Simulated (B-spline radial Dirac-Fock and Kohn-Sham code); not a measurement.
Auger decay of the 3d5/2 hole in Md³⁺

System: Md³⁺, 1s2 2s2 2p6 3s2 3p6 3d10 4s2 4p6 4d10 4f14 5s2 5p6 5d10 5f12 6s2 6p6.

The computed values come from a radial B-spline solver: independent-particle rates on relativistic LDA orbitals of the hole state (multipoles up to L = 3, Coulomb Auger matrix elements, transition energies from Dirac-Fock). Kinetic energies are configuration averages from the vacuum level; the two-hole energies are estimated from single-hole states.

| transition | kinetic energy (eV) | width (meV) | share (%) |
| --- | --- | --- | --- |
| M5-N1N5 | 1470.6 | 135 | 3.0 |
| M5-N2N5 | 1672.5 | 134 | 3.0 |
| M5-N1N7 | – | 82.6 | 1.8 |
| M5-N3N5 | 2076.3 | 186 | 4.1 |
| M5-N2N7 | – | 58.2 | 1.3 |
| M5-N4N5 | 2390.6 | 272 | 6.0 |
| M5-N5N5 | 2462.1 | 295 | 6.6 |
| M5-N4N7 | – | 169 | 3.8 |
| M5-N5N6 | – | 265 | 5.9 |
| M5-N5N7 | – | 430 | 9.6 |
| M5-N5O2 | 3124.8 | 33.4 | 0.7 |
| M5-N5O3 | 3229.4 | 47.0 | 1.0 |
| M5-N4O5 | 3303.4 | 37.6 | 0.8 |
| M5-N6N7 | – | 779 | 17.3 |
| M5-N7N7 | – | 529 | 11.8 |
| M5-N5O4 | 3357.8 | 56.7 | 1.3 |
| M5-N5O5 | 3374.1 | 103 | 2.3 |
| M5-N5O7 | 3520.2 | 42.8 | 1.0 |
| M5-N6O5 | – | 34.3 | 0.8 |
| M5-N7O4 | – | 32.1 | 0.7 |
| M5-N7O5 | – | 69.2 | 1.5 |
| M5-N6O7 | – | 59.8 | 1.3 |
| M5-N7O6 | – | 75.0 | 1.7 |
| M5-N7O7 | – | 91.9 | 2.0 |

A dash stands for an energy that rests on an unreliable hole state.

The listed channels hold 89 % of the non-radiative rate. Summed by principal shells, of 4.49 eV in all: MNN 77.7 %, MNO 20.2 %, MOO 1.4 %, MNP 0.7 %.
